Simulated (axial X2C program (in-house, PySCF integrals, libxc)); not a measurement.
## Potential curves of AtF⁻, two-component

Computed with an in-house relativistic program for diatomic molecules. Two-component (2c) means X2C with spin–orbit coupling and atomic mean-field two-electron Coulomb and Gaunt terms. Basis: At dyall-acv3z [13s15p11d6f1g], F dyall-av3z [7s6p3d2f] (cores contracted in-house); Gaussian nuclei, density fitting, unrestricted open shells. Masses: At 209.987 u, F 18.998 u.

State: Ω = 1/2 (⟨Sz⟩ = 0.39, ⟨Lz⟩ = 0.11 at PW91). Energies in eV from the fragments at the same level (At + F-). Fits are polynomials in 1 − R0/R over 0.85 to 1.23 times the lowest point R0.

```
 R (Å)     PW91     CCSD     PBE0
2.2240  -1.3367  -1.0265  -1.2546
2.2974  -1.4268  -1.1046  -1.3319
2.3707  -1.4766  -1.1410  -1.3690
2.4440  -1.4966  -1.1466  -1.3765
2.5295  -1.4931  -1.1253  -1.3587
2.6151  -1.4699  -1.0837  -1.3213
2.7251  -1.4223  -1.0124  -1.2560
```

Correlated methods: 15 electrons correlated (number of frozen shells: At 5 s, 4 p, 3 d, 1 f; F 1 s), 261 virtual spin orbitals or spinors in MP2, 90 natural virtuals in coupled cluster.

Occupations by symmetry block were frozen at the best pattern of an incomplete PBE0 search. De is counted from the lowest determinant-based energies of the atoms at the same level, without counterpoise correction. Density functionals use the spin component along the axis (collinear). CCSD ran in a truncated set of natural virtual spinors with an MP2 remainder; without triples it tends to underbind. Without a current term, density functionals place determinants with orbital angular momentum somewhat too high. The highest occupied level of some functionals is positive through self-interaction error; at Hartree–Fock it is bound. With the outer-core shells frozen, correlated bond lengths of heavy atoms tend to come out a few hundredths of an ångström too long. Coupled cluster ran on the points near the minimum only. MP2 and coupled cluster on one determinant become unreliable at the stretched end.

(1) Fit the PW91 curve near its minimum: give the equilibrium distance, the harmonic wavenumber and the well depth.

(2) Fit the CCSD curve near its minimum: give the equilibrium distance, the harmonic wavenumber and the well depth.

(3) Fit the PBE0 curve near its minimum: give the equilibrium distance, the harmonic wavenumber and the well depth.

Results:

(1) At PW91, 2c: Re = 2.473 Å, ωe ≈ 233 cm⁻¹, De = 1.50 eV to At + F-; Be follows as 0.158 cm⁻¹.

(2) At CCSD, 2c: Re = 2.423 Å, ωe ≈ 267 cm⁻¹, De = 1.15 eV to At + F-; Be follows as 0.165 cm⁻¹.

(3) At PBE0, 2c: Re = 2.429 Å, ωe ≈ 257 cm⁻¹, De = 1.38 eV to At + F-; Be follows as 0.164 cm⁻¹.

Run times: 3 timed runs behind this (inputs of 2 atoms) took 3 to 56 s of wall time each, on one thread of AMD EPYC 9B14 (Zen 4). The hosts were shared with other jobs, which can slow a run.
